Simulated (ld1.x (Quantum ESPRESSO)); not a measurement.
**U (Z = 92), TM semilocal: configuration errors across variants**

uranium, norm-conserving Troullier–Martins (semilocal form), made with ld1.x (Quantum ESPRESSO) 7.5 (PBE, scalar-relativistic). Core [Xe] 4f14 5d10, reference 5f3 6s2 6p6 6d1.5 7s1.5 7p0. Waves: 6s (bound): rc 1.65 bohr; 6d (bound): rc 3.95 bohr; 5f (bound): rc 1.60 bohr; 6p (bound): rc 2.20 bohr. Local part: the p channel. Core correction: none.

Occupied shells without a wave of their own: 7s. They enter only through the test configuration that unscreens the potential.

All-electron excitation energies from the reference (eV): (1) 5f3 6s2 6p6 6d1 7s2 7p0 -0.971; (2) 5f3 6s2 6p6 6d1 7s1 7p0 5.735; (3) 5f3 6s2 6p6 6d1 7s0 7p0 17.783; (4) 5f3 6s2 6p6 6d1 7s1.5 7p0 1.750; (5) 5f3 6s2 6p6 6d0 7s0 7p0 35.929.

In the semilocal form every listed channel keeps its own potential, so the choice of the local channel does not act on these tests. It acts once the file is put into the separable form.

A semilocal file is local in each channel, so a ghost entry of none says nothing of the separable form that plane-wave codes build from it.

For the base: The 7s level has no wave, so the channel is fitted at the deeper level alone: the likely source of the large errors.

On the changes marked as counting shells twice: ld1.x takes every shell without a wave as core, so the model core holds the marked electrons as well and exchange and correlation see them twice. This cancels in the reference configuration, but the file is broken for other ones, and its errors say nothing about a proper core correction.

Tests that are not counted but printed errors over 1 eV. “base”: 5f3 6s2 6p6 6d1 7s1 7p1 (pseudo-atom not self-consistent, printed error -920 eV); 5f4 6s2 6p6 6d0 7s1 7p0 (solver errors, printed error -11.2 eV). “local potential the d channel”: 5f3 6s2 6p6 6d1 7s1 7p1 (pseudo-atom not self-consistent, printed error -1042 eV); 5f4 6s2 6p6 6d0 7s1 7p0 (solver errors, printed error -11.2 eV). “wave 5f (bound): rc 1.60 bohr becomes 5f (bound): rc 2.42 bohr”: 5f3 6s2 6p6 6d1 7s1 7p1 (pseudo-atom not self-consistent, printed error -954 eV); 5f4 6s2 6p6 6d0 7s1 7p0 (solver errors, printed error -11.1 eV). “wave 6d (bound): rc 3.95 bohr becomes 6d (bound): rc 2.38 bohr”: 5f3 6s2 6p6 6d1 7s1 7p1 (solver errors, printed error -23.0 eV); 5f4 6s2 6p6 6d0 7s1 7p0 (solver errors, printed error -11.2 eV). “wave 6p (bound): rc 2.20 bohr becomes 6p (bound): rc 1.52 bohr”: 5f3 6s2 6p6 6d1 7s1 7p1 (solver errors, printed error -14.0 eV); 5f4 6s2 6p6 6d0 7s1 7p0 (solver errors, printed error -11.2 eV).

5 further variants failed, have other tests or too few solved ones, and are left out.

Errors AE − PS in meV (a dash: test not solved or not reliable):

```tsv
change	(1)	(2)	(3)	(4)	(5)	bound ghosts
base	+45	-61	-231	-1.3	-308	none
local potential the d channel	+45	-61	-231	-1.3	-308	none
wave 5f (bound): rc 1.60 bohr becomes 5f (bound): rc 2.42 bohr	+45	-61	-231	-1.1	-307	none
wave 6d (bound): rc 3.95 bohr becomes 6d (bound): rc 2.38 bohr	+45	-61	-230	-1.5	-316	none
wave 6p (bound): rc 2.20 bohr becomes 6p (bound): rc 1.52 bohr	+45	-61	-231	-1.3	-308	none
core correction a·sin(br)/r model core inside 1.44 bohr (7s counted twice)	+43	–	-557	–	-881	none
```

Task: Give the same row for: type RRKJ, which also changes the form from semilocal to separable; rho0 0.001.

Result: +109, -144, -557, -1.0, -705; bound ghosts: none. Not counted: 5f3 6s2 6p6 6d1 7s1 7p1 (solver errors, printed error -1.9 eV).

Time and hardware: 7 timed runs behind this took 2.6 to 7.4 s of wall time each (median 3.9 s), on one thread (processor not recorded).
